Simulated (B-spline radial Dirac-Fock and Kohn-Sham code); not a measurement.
The computed values come from a B-spline atomic structure program: independent-particle rates on relativistic LDA orbitals of the hole state (multipoles up to L = 3, Coulomb Auger matrix elements, transition energies from Dirac-Fock). Free neutral atoms.

Question: Order these holes by fluorescence yield, smallest first.
A. Re M5 (3d5/2)
B. Tl L3 (2p3/2)
C. La L2 (2p1/2)
D. Mt M5 (3d5/2)
E. Cd K (1s)

Answer: A (0.0202), D (0.0846), C (0.110), B (0.330), E (0.841).
